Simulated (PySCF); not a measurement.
**Static response to an electric field**

Species: GaMe2(k2-BH4), C2H10BGa.
Structure used (PBE0-D3(BJ)/def2-SVP), in Å, numbered top down from 1:
```
atom  x, y, z in Å
Ga1    0.1517   -0.1494    0.1114
C2    -0.3506   -0.6441    1.9360
H3    -0.3087   -1.7354    2.0736
H4    -1.3657   -0.2959    2.1733
H5     0.3491   -0.1934    2.6577
C6     1.7328   -0.5832   -0.9560
H7     1.6287   -0.2090   -1.9842
H8     1.8956   -1.6714   -0.9891
H9     2.6305   -0.1282   -0.5087
B10   -1.3142    1.1471   -0.9217
H11   -2.3290    1.4869   -0.3568
H12   -1.0926    1.5124   -2.0539
H13   -1.3155   -0.1413   -0.9403
H14   -0.3315    1.5611   -0.1981
```

Level: CAM-B3LYP/def2-SVPD (PySCF), static field, nuclei fixed, core orbitals frozen in the response. The polarisability tensor in these axes (au):

```
x   74.46 -8.41 -3.21
y   -8.41 64.90 -6.34
z   -3.21 -6.34 76.23
```

Q: Diagonalise the tensor; give its mean and Δα, where Δα² is half the sum of the squared differences of the eigenvalues.

A: Principal values 57.33, 78.67 and 79.58 au; mean 71.86 au = 10.65 Å³ = 11.85 × 10⁻⁴⁰ C²·m²/J; Δα = 21.81 au (30 % of the mean).

Q: What is the dipole moment, and where does it point?

A: (1.69, -1.49, 1.19) D, 2.55 D in size, pointing from the negative to the positive side. Measured along this direction, the outermost atoms are H11 and H12 at the negative end and H3 and H8 at the positive end.

Q: Give the principal axes and the span of the nuclei along them.

A: Largest value along (0.67, -0.58, 0.46), where the nuclei span 4.36 Å; middle along (-0.58, -0.02, 0.81), 5.12 Å; least along (0.46, 0.81, 0.35), 2.10 Å. The strongest response doesn't lie along the longest of the three spans.

Q: What are the principal values of the traceless quadrupole moment, Θ = ½Σq(3rr − r²1), about the centre of nuclear charge?

A: -7.20, 0.54, 6.66 D·Å. The values depend on the origin, since the dipole doesn't vanish. The electronic extent ⟨r²⟩ about the same centre is 573 bohr², a root-mean-square distance of 1.66 Å for the 58 electrons.

Q: What would n − 1 = 2πNα be for an ideal gas of these molecules at 298.15 K and 1 atm, electronic part alone?

A: N = p/kT = 2.4615 × 10¹⁹ cm⁻³, so n − 1 = 2π × N × 10.65 × 10⁻²⁴ cm³ = 1647 × 10⁻⁶ at long wavelengths, for an ideal gas.

Q: Orientational against electronic polarisability at 500 K (dilute gas, rigid molecules)?

A: In Gaussian units μ²/3kT = 31.34 Å³ against 10.65 Å³, a ratio of 2.94; the Debye molar polarisation (4π/3)N_A(α + μ²/3kT) is 105.9 cm³/mol, leaving out the vibrational part.

Q: Find the Langevin capture rate constant for NO+ (29.998 u) meeting this molecule (114.013 u), k = 2.342 × 10⁻⁹ cm³/s × √(α in Å³ / reduced mass in u).

A: The reduced mass is 23.75 u, so k = 1.57 × 10⁻⁹ cm³/s. The formula leaves out the permanent dipole, which adds to the capture rate.

Geometry: PBE0-D3(BJ)/def2-SVP; no solvent, vibrations or thermal averaging. The calculation is non-relativistic, for gallium too.

Run time: the TDDFT CAM-B3LYP/def2-SVPD run behind this (14 atoms in its input) took 90 s (wall time) on one thread of Intel Xeon at 2.5 GHz, with a peak memory of 0.87 GiB. The host was shared with other jobs.
